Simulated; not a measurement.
Reactions of CH6AlClSi (`[CH3][AlH][SiH2]Cl`).

Isolated molecules relaxed with PBE0-D4/def2-TZVP; ΔE leaves out vibrations. CBS: MP2 limit from def2 TZ/QZ plus the TZ coupled-cluster correction, frozen cores. This one scheme is used for every species. For Ge outer-core shells are correlated without core-valence functions, which leaves a few kJ/mol of doubt a bond. Scalar relativity is left out up to krypton. One conformer a species, not always the lowest.

Question: Order these by ΔE at CCSD(T)/CBS, lowest first. (Best estimate.)
A. `[CH3][AlH][SiH2]Cl` + `N[Si](O)(O)F` → `O[Si](O)(F)N[SiH2]Cl` + `[CH3][AlH2]`
B. `[CH3][AlH][SiH2]Cl` + `FC[SiH]1CC1` → `Cl[SiH2][SiH]1CC1` + `[CH3][AlH][CH2]F`
C. `[CH3][AlH][SiH2]Cl` + `FCS` → `[CH3][AlH][S]CF` + `[SiH3]Cl`
D. `[CH3][AlH][SiH2]Cl` + BH₃ → `[BH2][AlH][CH3]` + `[SiH3]Cl`
E. `[CH3][AlH][SiH2]Cl` + `F[Si](Cl)(Cl)[GeH3]` → `[CH3][AlH][SiH2]F` + `Cl[Si](Cl)(Cl)[GeH3]`

Answer: C (-115.6 kJ/mol), A (-65.4 kJ/mol), B (-5.1 kJ/mol), E (+19.0 kJ/mol), D (+30.6 kJ/mol).

Largest T1 diagnostic: 0.011, for `[CH3][AlH][S]CF`.

Wall times of runs on species here: PBE0-D4/def2-TZVP vibrational analysis (11 runs), 3.5 s to 5.8 min each. They ran on 2 to 4 threads of various AMD EPYC, Arm Neoverse and Intel Xeon processors (where recorded). Some shared hosts; development build.
